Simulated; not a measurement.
Lv, configuration [Rn] 5f14 6d10 7s2 7p4 (a chosen configuration; the ground configuration is not known).

Calculated with a radial shooting solver on a logarithmic mesh with Libxc functionals: scalar-relativistic Kohn-Sham, exchange-only LDA, spin-polarised, spherical densities, point nucleus; open shells are filled with parallel spins first (spin-orbit coupling, left out, can overturn this in heavy ions).

Energy parts (hartree):
part                    energy
total              -51868.1996
kinetic             73300.7972
electron-nucleus  -142587.8403
Hartree             18115.5931
exchange             -696.7496

Orbitals (lengths in bohr, moments of r in powers of bohr):
[
 {"orbital": "1s up", "occ.": "1", "eigenvalue (hartree)": "-7881.762", "<r>": "0.009005", "<r^2>": "0.0001204"},
 {"orbital": "1s down", "occ.": "1", "eigenvalue (hartree)": "-7881.761", "<r>": "0.009005", "<r^2>": "0.0001204"},
 {"orbital": "2s up", "occ.": "1", "eigenvalue (hartree)": "-1636.463", "<r>": "0.03801", "<r^2>": "0.001748"},
 {"orbital": "2s down", "occ.": "1", "eigenvalue (hartree)": "-1636.463", "<r>": "0.03801", "<r^2>": "0.001748"},
 {"orbital": "2p up", "occ.": "3", "eigenvalue (hartree)": "-1179.400", "<r>": "0.03968", "<r^2>": "0.001945"},
 {"orbital": "2p down", "occ.": "3", "eigenvalue (hartree)": "-1179.399", "<r>": "0.03968", "<r^2>": "0.001945"},
 {"orbital": "3s up", "occ.": "1", "eigenvalue (hartree)": "-442.1895", "<r>": "0.1001", "<r^2>": "0.01153"},
 {"orbital": "3s down", "occ.": "1", "eigenvalue (hartree)": "-442.1892", "<r>": "0.1001", "<r^2>": "0.01153"},
 {"orbital": "3p up", "occ.": "3", "eigenvalue (hartree)": "-321.2770", "<r>": "0.1119", "<r^2>": "0.01457"},
 {"orbital": "3p down", "occ.": "3", "eigenvalue (hartree)": "-321.2767", "<r>": "0.1119", "<r^2>": "0.01457"},
 {"orbital": "3d up", "occ.": "5", "eigenvalue (hartree)": "-256.5032", "<r>": "0.1037", "<r^2>": "0.01255"},
 {"orbital": "3d down", "occ.": "5", "eigenvalue (hartree)": "-256.5029", "<r>": "0.1037", "<r^2>": "0.01255"},
 {"orbital": "4s up", "occ.": "1", "eigenvalue (hartree)": "-128.8483", "<r>": "0.2136", "<r^2>": "0.05158"},
 {"orbital": "4s down", "occ.": "1", "eigenvalue (hartree)": "-128.8478", "<r>": "0.2136", "<r^2>": "0.05158"},
 {"orbital": "4p up", "occ.": "3", "eigenvalue (hartree)": "-89.95051", "<r>": "0.2449", "<r^2>": "0.06811"},
 {"orbital": "4p down", "occ.": "3", "eigenvalue (hartree)": "-89.95002", "<r>": "0.2449", "<r^2>": "0.06811"},
 {"orbital": "4d up", "occ.": "5", "eigenvalue (hartree)": "-65.36906", "<r>": "0.2532", "<r^2>": "0.07363"},
 {"orbital": "4d down", "occ.": "5", "eigenvalue (hartree)": "-65.36857", "<r>": "0.2532", "<r^2>": "0.07363"},
 {"orbital": "4f up", "occ.": "7", "eigenvalue (hartree)": "-43.22934", "<r>": "0.2394", "<r^2>": "0.06591"},
 {"orbital": "4f down", "occ.": "7", "eigenvalue (hartree)": "-43.22887", "<r>": "0.2394", "<r^2>": "0.06591"},
 {"orbital": "5s up", "occ.": "1", "eigenvalue (hartree)": "-34.92630", "<r>": "0.4186", "<r^2>": "0.1960"},
 {"orbital": "5s down", "occ.": "1", "eigenvalue (hartree)": "-34.92548", "<r>": "0.4186", "<r^2>": "0.1960"},
 {"orbital": "5p up", "occ.": "3", "eigenvalue (hartree)": "-21.86261", "<r>": "0.4929", "<r^2>": "0.2726"},
 {"orbital": "5p down", "occ.": "3", "eigenvalue (hartree)": "-21.86175", "<r>": "0.4929", "<r^2>": "0.2726"},
 {"orbital": "5d up", "occ.": "5", "eigenvalue (hartree)": "-12.77323", "<r>": "0.5534", "<r^2>": "0.3464"},
 {"orbital": "5d down", "occ.": "5", "eigenvalue (hartree)": "-12.77214", "<r>": "0.5534", "<r^2>": "0.3464"},
 {"orbital": "6s up", "occ.": "1", "eigenvalue (hartree)": "-7.10466", "<r>": "0.8348", "<r^2>": "0.7753"},
 {"orbital": "6s down", "occ.": "1", "eigenvalue (hartree)": "-7.10251", "<r>": "0.8348", "<r^2>": "0.7753"},
 {"orbital": "5f up", "occ.": "7", "eigenvalue (hartree)": "-4.55570", "<r>": "0.6407", "<r^2>": "0.4742"},
 {"orbital": "5f down", "occ.": "7", "eigenvalue (hartree)": "-4.55428", "<r>": "0.6407", "<r^2>": "0.4741"},
 {"orbital": "6p up", "occ.": "3", "eigenvalue (hartree)": "-3.41761", "<r>": "1.051", "<r^2>": "1.233"},
 {"orbital": "6p down", "occ.": "3", "eigenvalue (hartree)": "-3.41491", "<r>": "1.050", "<r^2>": "1.231"},
 {"orbital": "6d up", "occ.": "5", "eigenvalue (hartree)": "-0.92589", "<r>": "1.415", "<r^2>": "2.282"},
 {"orbital": "6d down", "occ.": "5", "eigenvalue (hartree)": "-0.91504", "<r>": "1.404", "<r^2>": "2.243"},
 {"orbital": "7s up", "occ.": "1", "eigenvalue (hartree)": "-0.78567", "<r>": "1.952", "<r^2>": "4.272"},
 {"orbital": "7s down", "occ.": "1", "eigenvalue (hartree)": "-0.75482", "<r>": "1.929", "<r^2>": "4.173"},
 {"orbital": "7p up", "occ.": "3", "eigenvalue (hartree)": "-0.18122", "<r>": "3.073", "<r^2>": "10.84"},
 {"orbital": "7p down", "occ.": "1", "eigenvalue (hartree)": "-0.13160", "<r>": "3.133", "<r^2>": "11.42"}
]

The highest occupied level is 7p down at -3.581 eV. Summed over all electrons, <r^2> = 98.49 bohr^2, which gives a Langevin (diamagnetic) susceptibility term of -78 x 10^-6 cm^3/mol.

Timing: the calculation behind this took 0.38 s on one thread (processor not recorded).
